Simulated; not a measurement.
The gradient vanishes at this geometry of [SnH4]+.

```xyz
5

Sn    -0.0883     0.3115     0.3301
H     -1.0071     1.2405    -0.7228
H      0.3814    -1.3438    -1.4242
H     -0.8316    -0.8471     1.2899
H      1.5457     0.6389     0.5270
```
Charge +1, spin multiplicity 2.

Task: Is this stationary point a minimum or a saddle point for Hartree-Fock/def2-TZVP with def2 ECPs, unrestricted as run? Give the evidence from the Hessian.

Result: Minimum. Harmonic wavenumbers (cm⁻¹): 296, 296, 468, 721, 740, 740 (the lowest ones). Another start of this set ends 27.5 kcal/mol lower at this level (H2Sn + H2, closest contact Sn···H 2.49 Å; C1). At this point <S²> = 0.75. Spin–orbit coupling is left out, which matters for heavy atoms.
